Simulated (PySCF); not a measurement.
## Structure revision by computed shifts

A compound C$_{4}$H$_{7}$ClOSi gives the data below (simulated from a calculation) and was assigned the structure `C[SiH2]/C=C(/Cl)C=O`.

¹³C{¹H} NMR (computed): δ 178.2 (C), 175.2 (CH), 135.8 (C), 23.4 (CH3).

¹H NMR (400 MHz, computed): δ 8.12 (q, 1H), 4.33 (s, 3H), 2.26 (d, 3H).

- geometry from GFN2-xTB
- shielding tensors at PBE0/pcSseg-1 (GIAO)
- code: PySCF
- averaged over atoms made equivalent by symmetry, fast rotation or ring inversion, one computed conformer, relativity neglected, gas phase

Shifts are taken against calculated references (same method and geometry level): ¹H (σ = 31.72 ppm) and ¹³C (σ = 186.93 ppm) vs TMS.

Problem. Compare with the shifts computed for the proposed structure, pairing carbons in order of shift.

Solution. Atoms are numbered as in `[CH3:1][SiH2:2]/[CH:3]=[C:4](/[Cl:5])[CH:6]=[O:7]`. Each H is labelled by its parent atom.

```json
{"atom": "C6", "computed for proposal": "196.4", "given list": "178.2", "difference": "+18.2"}
{"atom": "C3", "computed for proposal": "159.5", "given list": "175.2", "difference": "-15.7"}
{"atom": "C4", "computed for proposal": "148.4", "given list": "135.8", "difference": "+12.6"}
{"atom": "C1", "computed for proposal": "-7.8", "given list": "23.4", "difference": "-31.2"}
```

The rms difference is 20.7 ppm and the largest -31.2 ppm at C1 (methyl carbon bonded to Si). The carbon types in order of shift don't match either: CH, CH, C, CH3 for the proposal against C, CH, C, CH3 in the data. The proposal doesn't fit.

Problem. Which isomer fits?

Solution. `InChI=1S/C4H7ClOSi/c1-2-3(7)4(5)6/h2H,1,7H3/b3-2-`.

Carbon types of the structure: 2 × C, 1 × CH, 1 × CH3, leaving 3 H on heteroatoms. δC 178.2: carbonyl carbon. δC 175.2: β carbon of a C=C–C=O unit; conjugation with the carbonyl draws π density from the β position. δC 135.8: α carbon of a C=C–C=O unit; the olefinic region. δC 23.4: allylic methyl carbon; saturated and bonded to C and H only.

The data come from this structure; uniqueness wasn't tested.

Carbons that carry Cl, above all several Cl atoms, come out too deshielded, partly because spin–orbit coupling is missing. Shifts are as computed. Against solution values, carbons near 30 ppm lie about +3 ppm off and those near 130 ppm about +5 ppm; carbons on Cl a further +6 ppm. Of 1211 compounds with measured shifts, 218 miss one by over three times the rms of a fit or turn the order of signals round; such compounds aren't used in these exercises. Multiplicities follow the n + 1 count of equivalent neighbours, as no J values were calculated; m marks all less simple cases, F and P coupling included.

Timing: of two timed runs behind this (PBE0/pcSseg-1 NMR shielding; inputs of 14 atoms), the shorter took 21 s of wall time and the longer 36 s, on one thread of Arm Neoverse N1 or Arm Neoverse V2. The hosts were shared with other jobs.
